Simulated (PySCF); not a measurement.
The aim was a calculation of C₄H₈, charge -1, doublet, geometry from GFN2-xTB (a state made from the parent by changing its charge; the spin is typed, not shown lowest) (in this run its highest filled SCF level lies above zero, so its values depend strongly on the basis, on diffuse functions most of all) with PySCF with WB97X/6-31G*.

Here is a job for PySCF.
```python
from pyscf import gto, scf, dft

mol = gto.M(
    atom='''
C    -1.113816   -0.885700    0.111794
C     0.009314    0.108316    0.259440
C     1.338540   -0.473077   -0.148515
C    -0.265635    1.472565   -0.168333
H    -0.936702   -1.779732    0.730397
H    -1.267450   -1.262282   -0.928737
H    -2.063006   -0.445967    0.428567
H     1.590636   -1.354493    0.462128
H     2.137805    0.260844   -0.017335
H     1.389888   -0.815170   -1.210805
H     0.555506    2.181217    0.010654
H    -1.217095    1.882967    0.198810
''',
    basis='6-31g*',
    charge=-1,
    spin=1,
    verbose=3,
)

mf = dft.UKS(mol)
mf.xc = 'wb97x'
mf.omega = 0.5669
mf.kernel()
```

The log (banner, timings and long lists left out):

```
converged SCF energy = -157.076066259924  <S^2> = 0.7580853  2S+1 = 2.008069
```

### Question
Find the mistake and give the fix.

### Answer
Omega was given in inverse ångström, but PySCF reads inverse bohr. The run ends without an error, but with the wrong result: -157.07607 Eh against -157.07466 Eh for the correct input (-0.88 kcal/mol). Signs: <S^2> 0.76 in place of 0.75. Mend: drop the line or give bohr^-1.
```diff
 mf.xc = 'wb97x'
-mf.omega = 0.5669
 mf.kernel()
```
